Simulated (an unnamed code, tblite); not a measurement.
Cost and result up the ladder for In10As10H28 (48 atoms). The state is a singlet with charge 0. Geometry: r2SCAN-D4/def2-SVP.

```
atom    x (Å)    y (Å)    z (Å)
 In1   1.2401   0.2927   5.0094
 In2   3.6680  -3.8146  -0.3831
 In3  -0.9035  -3.2370  -2.7916
 In4  -2.6763   1.7408   3.2128
 In5  -3.9031  -0.2013  -1.0462
 In6  -0.0866  -0.8595   0.8071
 In7   3.4591   1.6007   0.6691
 In8   1.7827   0.1509  -2.9133
 In9  -0.6137   2.9667  -0.9972
In10  -2.1361   0.9543  -4.7911
As11   1.8475  -2.6527   1.3013
As12  -0.8014  -0.1042   3.2578
As13   2.6438   1.8365   3.2741
As14  -1.9881  -1.9718  -0.6201
As15   3.3737  -1.9962  -2.3718
As16  -0.3446  -0.9205  -4.0251
As17  -4.4410   0.7041   1.4746
As18  -1.5739   3.5012   1.5174
As19  -2.6379   1.7780  -2.2327
As20   1.1091   1.0573  -0.5024
 H21   0.6468   1.3152   6.2652
 H22   2.0859  -1.2055   5.1369
 H23   5.1953  -3.5093   0.3521
 H24   2.9326  -5.2833  -0.8875
 H25  -2.1646  -4.1117  -3.5759
 H26   0.5941  -3.8604  -2.1698
 H27  -3.3656   2.3966   4.6487
 H28  -5.3963  -0.7459  -1.7163
 H29   4.3185   0.0946   0.6244
 H30   4.0234   3.1664   0.2178
 H31   2.7456   1.2906  -3.7918
 H32  -0.1079   4.4707  -1.6724
 H33  -3.5861   0.1640  -5.2947
 H34  -1.2679   2.2210  -5.5763
 H35   1.1826  -3.7142   2.1534
 H36   2.6001  -1.9873   2.4335
 H37  -1.5770  -1.3056   3.7643
 H38   3.8812   2.2367   4.0536
 H39   1.9826   3.1976   3.3645
 H40  -2.6084  -2.9758   0.3321
 H41   3.2823  -2.8208  -3.6376
 H42   4.7743  -1.4788  -2.6246
 H43   0.2619  -1.3684  -5.3424
 H44  -5.1622  -0.3887   2.2345
 H45  -5.6169   1.6565   1.4068
 H46  -2.4987   4.6997   1.4851
 H47  -0.4677   4.1716   2.3035
 H48  -3.7055   2.8491  -2.3360
```

The unnamed code on 11 threads of AMD EPYC 7R13 on a shared host and a whole NVIDIA H100 80GB HBM3; xTB runs through tblite. Times are rough, summed over both states, and most runs start from the orbitals of an earlier one. PBE0-D4/def2-TZVP serves as the yardstick here, not as an exact answer. The other state is a triplet.

In the def2 sets In takes a core potential; there is no spin–orbit coupling. The xTB rows come from tblite. Single mean-field runs in def2-TZVP are fitted with def2-universal-jkfit. HOMO above LUMO, or a gap near zero within one spin, warns that the state may not be the lowest or that an electron is smeared out.

xTB has no spin-polarisation term.

```json
{"level": "GFN1-xTB", "functions": "236", "vertical triplet (eV)": "2.78", "difference from PBE0-D4/def2-TZVP (eV)": "-1.07", "remarks": "–"}
{"level": "PBE-D4/def2-TZVP (with forces)", "functions": "1148", "vertical triplet (eV)": "3.23", "difference from PBE0-D4/def2-TZVP (eV)": "-0.62", "remarks": "gap within one spin near zero (triplet)"}
{"level": "PBE0-D4/def2-TZVP", "functions": "1148", "vertical triplet (eV)": "3.85", "difference from PBE0-D4/def2-TZVP (eV)": "0.00", "remarks": "–"}
{"level": "GFN2-xTB", "functions": "208", "vertical triplet (eV)": "3.02", "difference from PBE0-D4/def2-TZVP (eV)": "-0.82", "remarks": "–"}
```

Task: Estimate how long each takes.

Result: PBE-D4/def2-TZVP (with forces) 32 s; PBE0-D4/def2-TZVP 50 s. On shared hardware such times vary by a factor of up to 3.

Wall times with 48 atoms in the input: PBE-D4/def2-TZVP single point in the unnamed code (2 runs), 11 to 21 s each on one NVIDIA H100 GPU, with 11 threads; PBE0-D4/def2-TZVP single point in the unnamed code (2 runs), 13 to 38 s each on one NVIDIA H100 GPU, with 11 threads. They ran on 11 threads of AMD EPYC 7R13, plus one NVIDIA H100 GPU. Each time covers all that its run computed. The machines were shared, and the unnamed code was a development build.
